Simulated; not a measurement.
# Molecular dynamics of Si$_{16}$H$_{4}$CO

Input file:

```yaml
accuracy: low
crystal:
  lattice:
    - [7.67918, 0.0, 0.0]
    - [3.83959, 6.650365, 0.0]
    - [0.0, 0.0, 19.418765]
  atoms:
    - { symbol: H, position: [0.1666667, 0.1666667, 0.0514966] }
    - { symbol: H, position: [0.6666667, 0.1666667, 0.0514966] }
    - { symbol: H, position: [0.1666667, 0.6666667, 0.0514966] }
    - { symbol: H, position: [0.6666667, 0.6666667, 0.0514966] }
    - { symbol: Si, position: [0.1666667, 0.1666667, 0.1287415] }
    - { symbol: Si, position: [0.6666667, 0.1666667, 0.1287415] }
    - { symbol: Si, position: [0.1666667, 0.6666667, 0.1287415] }
    - { symbol: Si, position: [0.6666667, 0.6666667, 0.1287415] }
    - { symbol: Si, position: [-0.1666667, 0.3333333, 0.1691021] }
    - { symbol: Si, position: [0.3333333, 0.3333333, 0.1691021] }
    - { symbol: Si, position: [-0.1666667, 0.8333333, 0.1691021] }
    - { symbol: Si, position: [0.3333333, 0.8333333, 0.1691021] }
    - { symbol: Si, position: [-0.1666667, 0.3333333, 0.2901838] }
    - { symbol: Si, position: [0.3333333, 0.3333333, 0.2901838] }
    - { symbol: Si, position: [-0.1666667, 0.8333333, 0.2901838] }
    - { symbol: Si, position: [0.3333333, 0.8333333, 0.2901838] }
    - { symbol: Si, position: [0.0, 0.0, 0.3305444] }
    - { symbol: Si, position: [0.5, 0.0, 0.3305444] }
    - { symbol: Si, position: [0.0, 0.5, 0.3305444] }
    - { symbol: Si, position: [0.5, 0.5, 0.3305444] }
    - { symbol: C, position: [0.2602791, 0.7831716, 0.4934548] }
    - { symbol: O, position: [0.2602791, 0.7831716, 0.5531908] }
basis:
  ecutwfc: 420.0
kpoints:
  mp_grid: { grid: [2, 2, 1] }
hamiltonian:
  xc: pbesol
  pseudopotentials: { kind: paw, paw: { folder: soft_1 } }
scf:
  occupations: { method: fermi_dirac, width: 0.05 }
  lower_state_search: "off"
md:
  timestep: 0.5
  n_steps: 200
  ensemble: nve
  initial_velocities: zero
  seed: 991794
  initial_site_velocities:
    - { site: 20, velocity: [0.0, 0.0, -0.032147] }
    - { site: 21, velocity: [0.0, 0.0, -0.032147] }
  constraints: [{ sites: [0, 1, 2, 3, 4, 5, 6, 7] }]
```

Launched with:

```bash
$ dft run input.yaml --threads 1 --pin off --max-ram 3072MiB --backend cpu --events-out ev --progress --plain --runs-dir out
```

It starts from an unrelaxed structure (largest force component 2.66 eV/Å).

Output, in part (step lines):

```
md step     0: t =     0.00 fs  T =   828.9 K  F+E_penalty+E_count = -10804.59222391 eV  E_kin = 1.500040 eV  conserved = -10803.09218434 eV  (16 SCF iters)
md step     1: t =     0.50 fs  T =   832.0 K  F+E_penalty+E_count = -10804.59774207 eV  E_kin = 1.505546 eV  conserved = -10803.09219597 eV  (7 SCF iters)
md step     2: t =     1.00 fs  T =   836.4 K  F+E_penalty+E_count = -10804.60571826 eV  E_kin = 1.513494 eV  conserved = -10803.09222474 eV  (8 SCF iters)
md step     3: t =     1.50 fs  T =   841.8 K  F+E_penalty+E_count = -10804.61569456 eV  E_kin = 1.523427 eV  conserved = -10803.09226782 eV  (8 SCF iters)
md step     4: t =     2.00 fs  T =   848.1 K  F+E_penalty+E_count = -10804.62698997 eV  E_kin = 1.534670 eV  conserved = -10803.09232029 eV  (8 SCF iters)
md step     5: t =     2.50 fs  T =   854.5 K  F+E_penalty+E_count = -10804.63877843 eV  E_kin = 1.546402 eV  conserved = -10803.09237596 eV  (2 SCF iters)
md step     6: t =     3.00 fs  T =   860.8 K  F+E_penalty+E_count = -10804.65019051 eV  E_kin = 1.557763 eV  conserved = -10803.09242765 eV  (2 SCF iters)
md step     7: t =     3.50 fs  T =   866.5 K  F+E_penalty+E_count = -10804.66043146 eV  E_kin = 1.567964 eV  conserved = -10803.09246726 eV  (3 SCF iters)
[... lines left out ...]
md step   200: t =   100.00 fs  T =   904.8 K  F+E_penalty+E_count = -10804.72965074 eV  E_kin = 1.637283 eV  conserved = -10803.09236794 eV  (9 SCF iters)
```

The steps, from the saved trajectory:

```json
{"time (fs)": "0", "T (K)": "829", "potential energy less start (eV)": "0.000", "conserved less start (meV/atom)": "0.00"}
{"time (fs)": "3", "T (K)": "861", "potential energy less start (eV)": "-0.058", "conserved less start (meV/atom)": "-0.01"}
{"time (fs)": "6", "T (K)": "880", "potential energy less start (eV)": "-0.093", "conserved less start (meV/atom)": "-0.01"}
{"time (fs)": "9", "T (K)": "908", "potential energy less start (eV)": "-0.143", "conserved less start (meV/atom)": "0.00"}
{"time (fs)": "12", "T (K)": "958", "potential energy less start (eV)": "-0.235", "conserved less start (meV/atom)": "-0.01"}
{"time (fs)": "15", "T (K)": "982", "potential energy less start (eV)": "-0.278", "conserved less start (meV/atom)": "0.00"}
{"time (fs)": "18", "T (K)": "1028", "potential energy less start (eV)": "-0.360", "conserved less start (meV/atom)": "-0.01"}
{"time (fs)": "21", "T (K)": "1069", "potential energy less start (eV)": "-0.434", "conserved less start (meV/atom)": "-0.01"}
{"time (fs)": "24", "T (K)": "1086", "potential energy less start (eV)": "-0.464", "conserved less start (meV/atom)": "0.00"}
{"time (fs)": "27", "T (K)": "1127", "potential energy less start (eV)": "-0.540", "conserved less start (meV/atom)": "-0.01"}
{"time (fs)": "30", "T (K)": "1142", "potential energy less start (eV)": "-0.567", "conserved less start (meV/atom)": "-0.01"}
{"time (fs)": "33", "T (K)": "1154", "potential energy less start (eV)": "-0.588", "conserved less start (meV/atom)": "0.00"}
{"time (fs)": "36", "T (K)": "1183", "potential energy less start (eV)": "-0.641", "conserved less start (meV/atom)": "-0.01"}
{"time (fs)": "39", "T (K)": "1184", "potential energy less start (eV)": "-0.643", "conserved less start (meV/atom)": "-0.01"}
{"time (fs)": "42", "T (K)": "1192", "potential energy less start (eV)": "-0.657", "conserved less start (meV/atom)": "-0.01"}
{"time (fs)": "45", "T (K)": "1209", "potential energy less start (eV)": "-0.688", "conserved less start (meV/atom)": "-0.01"}
{"time (fs)": "48", "T (K)": "1198", "potential energy less start (eV)": "-0.669", "conserved less start (meV/atom)": "-0.01"}
{"time (fs)": "51", "T (K)": "1200", "potential energy less start (eV)": "-0.671", "conserved less start (meV/atom)": "-0.01"}
{"time (fs)": "54", "T (K)": "1204", "potential energy less start (eV)": "-0.680", "conserved less start (meV/atom)": "-0.01"}
{"time (fs)": "57", "T (K)": "1180", "potential energy less start (eV)": "-0.636", "conserved less start (meV/atom)": "-0.01"}
{"time (fs)": "60", "T (K)": "1155", "potential energy less start (eV)": "-0.591", "conserved less start (meV/atom)": "-0.01"}
{"time (fs)": "63", "T (K)": "1109", "potential energy less start (eV)": "-0.508", "conserved less start (meV/atom)": "-0.02"}
{"time (fs)": "66", "T (K)": "1015", "potential energy less start (eV)": "-0.337", "conserved less start (meV/atom)": "-0.01"}
{"time (fs)": "69", "T (K)": "916", "potential energy less start (eV)": "-0.158", "conserved less start (meV/atom)": "-0.01"}
{"time (fs)": "72", "T (K)": "837", "potential energy less start (eV)": "-0.015", "conserved less start (meV/atom)": "-0.01"}
{"time (fs)": "75", "T (K)": "763", "potential energy less start (eV)": "0.120", "conserved less start (meV/atom)": "-0.01"}
{"time (fs)": "78", "T (K)": "703", "potential energy less start (eV)": "0.227", "conserved less start (meV/atom)": "0.00"}
{"time (fs)": "81", "T (K)": "682", "potential energy less start (eV)": "0.265", "conserved less start (meV/atom)": "-0.01"}
{"time (fs)": "84", "T (K)": "677", "potential energy less start (eV)": "0.274", "conserved less start (meV/atom)": "-0.01"}
{"time (fs)": "87", "T (K)": "679", "potential energy less start (eV)": "0.271", "conserved less start (meV/atom)": "-0.01"}
{"time (fs)": "90", "T (K)": "709", "potential energy less start (eV)": "0.217", "conserved less start (meV/atom)": "-0.01"}
{"time (fs)": "93", "T (K)": "768", "potential energy less start (eV)": "0.110", "conserved less start (meV/atom)": "-0.01"}
{"time (fs)": "96", "T (K)": "825", "potential energy less start (eV)": "0.006", "conserved less start (meV/atom)": "-0.01"}
{"time (fs)": "99", "T (K)": "881", "potential energy less start (eV)": "-0.094", "conserved less start (meV/atom)": "-0.01"}
```

The run went to its last step. The conserved energy stayed within 0.02 meV per atom of its start (net change -0.0084 meV per atom), so the integration is sound. A run of 0.1 ps of so small a system gives no equilibrium averages. Limits of this set-up: coarse k mesh, thin slab, slab without dipole correction, no dispersion correction for a molecule that may bind weakly, PAW files made for another functional, low accuracy level.

Mean squared displacements from the first frame to the last: H 0.00 Å², Si 0.08 Å², C 5.10 Å², O 6.51 Å².

Last frame:

```xyz
22
Lattice="7.6792 0.0000 0.0000 3.8396 6.6504 0.0000 0.0000 0.0000 19.4188" Properties=species:S:1:pos:R:3
H 1.920 1.108 1.000
H 5.759 1.108 1.000
H 3.840 4.434 1.000
H 7.679 4.434 1.000
Si 1.920 1.108 2.500
Si 5.759 1.108 2.500
Si 3.840 4.434 2.500
Si 7.679 4.434 2.500
Si -0.040 2.185 3.356
Si 3.830 2.205 3.210
Si 1.909 5.544 3.208
Si 5.757 5.541 2.708
Si -0.076 2.198 5.843
Si 3.878 2.223 5.508
Si 1.921 5.567 5.509
Si 5.911 5.613 5.093
Si 0.063 -0.239 6.095
Si 3.867 0.018 6.062
Si 1.933 3.333 6.017
Si 5.566 3.511 6.215
C 4.629 4.865 7.382
O 5.257 5.396 8.211
```

The run took 31 min on 1 thread of Arm Neoverse V1, with other jobs on the host, peak memory 1.2 GiB.
